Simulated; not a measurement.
Spin polarisation of the 6p2 shell in the astatine ion At3+. Start: [Hg] 6p(up 1, down 1); electrons of 6p are moved from spin down to spin up, other shells keep equal spins. Calculated with a radial shooting solver on a logarithmic mesh with Libxc functionals: scalar-relativistic Kohn-Sham, LDA (Slater exchange, Perdew-Wang correlation), spin-polarised, spherical densities, point nucleus.

| moment (Bohr magnetons) | E - E(0) (eV) | e(6p up) (eV) | e(6p down) (eV) | 6s down minus up (eV) |
|---|---|---|---|---|
| 0 | 0.000 | -32.666 | -32.666 | 0.000 |
| 0.5 | -0.045 | -32.841 | -32.477 | 0.322 |
| 1 | -0.183 | -33.004 | -32.269 | 0.646 |
| 1.5 | -0.413 | -33.154 | -32.041 | 0.977 |
| 2 | -0.740 | -33.293 | -31.789 | 1.315 |

At moment 2 the spin-polarisation energy is -0.740 eV and the 6p exchange splitting 1.504 eV, that is 0.752 eV per Bohr magneton; E = -I m^2/4 would give I = 0.740 eV.

Run times: 5 timed runs behind this took 0.34 to 0.35 s of wall time each (median 0.34 s), on one thread (processor not recorded).
